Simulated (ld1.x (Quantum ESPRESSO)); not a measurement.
# PBEsol ultrasoft dataset for Tb (Z = 65), fully relativistic all-electron reference.

ld1.x (Quantum ESPRESSO) 7.5 input, shortened:

```
&input
   title='Tb', zed=65., rel=2, dft='PBESOL', iswitch=3,
   config='[Xe] 4f9 5d0 6s2 6p0', rel_dist='average'
 /
 &inputp
   pseudotype=3, tm=.true., lloc=-1, rcloc=3.30,
   nlcc=.true., new_core_ps=.true., rcore=0.65,
   which_augfun='PSQ', rmatch_augfun=0.60
 /
8
5S  1  0   2.00   0.00  1.75  1.85  0.0
6S  2  0   2.00   0.00  1.75  1.85  0.0
5P  2  1   6.00   0.00  2.80  3.45  0.0
6P  3  1   0.00   0.00  2.80  3.45  0.0
5D  3  2   0.00   0.00  3.25  3.65  0.0
5D  3  2   0.00   1.25  3.25  3.65  0.0
4F  4  3   9.00   0.00  0.65  0.80  0.0
4F  4  3   0.00   0.15  0.65  0.80  0.0
 &test
   configts(1)='4f9 5s2 5p6 5d0 6s2 6p0'
 /
```

Open shells are filled in proportion to 2j + 1 (rel_dist='average').

All-electron outer shells of the reference configuration (PBEsol, scalar-relativistic, ld1.x):

```csv
shell,level (eV),outermost node (bohr),outermost maximum (bohr)
4p,-280.06,0.28,0.53
4d,-146.80,0.26,0.55
5s,-47.52,0.64,1.18
5p,-24.85,0.69,1.35
6s,-3.72,1.60,3.49
4f,-3.07,–,0.56
5d,-1.32,0.78,2.12
6p,-1.15,1.96,4.83
```

(1) Is a potential produced?

Answers

(1) No. ld1.x (Quantum ESPRESSO) 7.5 stopped with "compute_chi: n is too large": near the origin the numerical χ = (ε − T − V_loc)φ did not join its small-r series within 0.05 bohr.

The run behind this lasted 0.24 s of wall time on one thread (processor not recorded).
